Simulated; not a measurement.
C₂H₁₄AlNOSi₂, singlet: at the start structure of a reaction step.

in.yaml

```yaml
crystal:
  periodic: [false, false, false]
  atoms:
    - {symbol: Al, position_ang: [0.645993, 0.485904, -0.002354]}
    - {symbol: C, position_ang: [0.899283, 1.447435, 1.694000]}
    - {symbol: C, position_ang: [2.127756, 0.199219, -1.246302]}
    - {symbol: N, position_ang: [-0.630001, -0.861080, 0.036228]}
    - {symbol: Si, position_ang: [-2.119304, -0.587851, 0.821130]}
    - {symbol: Si, position_ang: [-0.293890, -2.350623, -0.761833]}
    - {symbol: H, position_ang: [-0.412305, 2.728558, -0.691938]}
    - {symbol: O, position_ang: [-0.547735, 1.809688, -0.948163]}
    - {symbol: H, position_ang: [-0.039758, 1.665157, 2.215460]}
    - {symbol: H, position_ang: [1.504170, 0.852474, 2.386673]}
    - {symbol: H, position_ang: [1.428551, 2.399139, 1.567143]}
    - {symbol: H, position_ang: [1.801609, -0.214303, -2.205759]}
    - {symbol: H, position_ang: [2.871622, -0.491007, -0.835699]}
    - {symbol: H, position_ang: [2.654734, 1.135497, -1.460431]}
    - {symbol: H, position_ang: [-2.049476, -0.541572, 2.307295]}
    - {symbol: H, position_ang: [-2.646840, 0.774379, 0.419890]}
    - {symbol: H, position_ang: [-3.166314, -1.563701, 0.418720]}
    - {symbol: H, position_ang: [-0.421767, -2.251165, -2.244689]}
    - {symbol: H, position_ang: [1.092686, -2.807835, -0.471181]}
    - {symbol: H, position_ang: [-1.239370, -3.405420, -0.298960]}
    - {symbol: H, position_ang: [-1.459645, 1.577008, -0.699330]}
basis:
  gaussian: {orbitals: def2-TZVPP}
hamiltonian: {xc: {name: B2PLYP}}
```

Command:

```bash
dft run in.yaml --threads 4 --pin off --events-out ev --progress --plain --max-ram 46080MiB --backend cuda --devices 0, --max-vram 37GiB
```

The run's output:

```
Functional definition: B2PLYP
  name "B2PLYP"
  cite "Grimme, J. Chem. Phys. 124, 034108 (2006) doi:10.1063/1.2148954"
  cite "Becke, Phys. Rev. A 38, 3098 (1988) doi:10.1103/PhysRevA.38.3098"
  cite "Lee, Yang & Parr, Phys. Rev. B 37, 785 (1988) doi:10.1103/PhysRevB.37.785"
  parameter a = 0.53
  parameter c = 0.27
  exchange = (1 - a)*b88_x + a*exact_x
  correlation = (1 - c)*lyp_c + c*(mp2_os + mp2_ss)
2561 factors; integrals over basis functions are off by at most 1.1e-3 eV
mean field evaluation 1: about -28159.2017 eV, gradient 8.4e1 eV
mean field evaluation 2: about -28159.3686 eV, gradient 8.4e1 eV
mean field evaluation 4: about -28172.8485 eV, gradient 1.3e1 eV
mean field evaluation 8: about -28173.2002 eV, gradient 7.1e-1 eV
mean field evaluation 16: about -28173.2012 eV, gradient 1.2e-4 eV
mean field -28173.20122274 eV, -1035.3460484539 hartree, gradient 3.7e-6 eV, S^2 0.000000; 0 other end points of the search recorded, 0 dependent functions left out
19 core orbitals not correlated: weight in the atoms' cores, before any rotation towards them, 1.000 or more for the frozen orbitals, at most 0.000 for the correlated occupied ones
reference -28173.20146188 eV, -1035.3460572424 hartree; 22, 22 occupied and 405, 405 virtual orbitals, 2561 factors
second order -38.67377172 eV of doubles, -0.00000000 eV of singles
Total energy: -28183.64338025 eV, -1035.7297906645 hartree
```

The lines “mean field evaluation” count trial sets of orbitals through the whole run, from several starts and some on an approximate energy, so they need not fall steadily or lie above the final value.

Time: 7 s of wall clock on 4 CPU threads of an AMD EPYC 7R13 and a share of one NVIDIA H100; the host was shared. Peak host memory: 2.1 GiB.
